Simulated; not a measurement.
All-electron atom: Hf+ in [Xe] 4f14 5d1 6s2. Method: Dirac Kohn-Sham, exchange-only B88, spin-unpolarised, spherical densities, point nucleus; open shells are shared between the two j in proportion to 2j + 1; computed with a radial shooting solver on a logarithmic mesh with Libxc functionals.

Spin-orbit splittings of the eigenvalues, e(l+1/2) - e(l-1/2), with zeta = 2 splitting/(2l+1) and mean radii in bohr:

[
 {"shell": "2p", "occ.": "6", "splitting (eV)": "1192", "zeta (eV)": "794.9", "<r> j=l-1/2": "0.06611", "<r> j=l+1/2": "0.07384"},
 {"shell": "3p", "occ.": "6", "splitting (eV)": "255.5", "zeta (eV)": "170.3", "<r> j=l-1/2": "0.1981", "<r> j=l+1/2": "0.2125"},
 {"shell": "3d", "occ.": "10", "splitting (eV)": "55.73", "zeta (eV)": "22.29", "<r> j=l-1/2": "0.1863", "<r> j=l+1/2": "0.1908"},
 {"shell": "4p", "occ.": "6", "splitting (eV)": "58.51", "zeta (eV)": "39.00", "<r> j=l-1/2": "0.4746", "<r> j=l+1/2": "0.5075"},
 {"shell": "4d", "occ.": "10", "splitting (eV)": "10.71", "zeta (eV)": "4.284", "<r> j=l-1/2": "0.5286", "<r> j=l+1/2": "0.5401"},
 {"shell": "4f", "occ.": "14", "splitting (eV)": "1.745", "zeta (eV)": "0.4985", "<r> j=l-1/2": "0.6700", "<r> j=l+1/2": "0.6826"},
 {"shell": "5p", "occ.": "6", "splitting (eV)": "7.854", "zeta (eV)": "5.236", "<r> j=l-1/2": "1.262", "<r> j=l+1/2": "1.370"},
 {"shell": "5d", "occ.": "1", "splitting (eV)": "0.5507", "zeta (eV)": "0.2203", "<r> j=l-1/2": "2.158", "<r> j=l+1/2": "2.234"},
 {"shell": "6p", "occ.": "0", "splitting (eV)": "0.6686", "zeta (eV)": "0.4458", "<r> j=l-1/2": "3.939", "<r> j=l+1/2": "4.246"}
]

Cost: the run behind this took 0.24 s on one thread (processor not recorded).
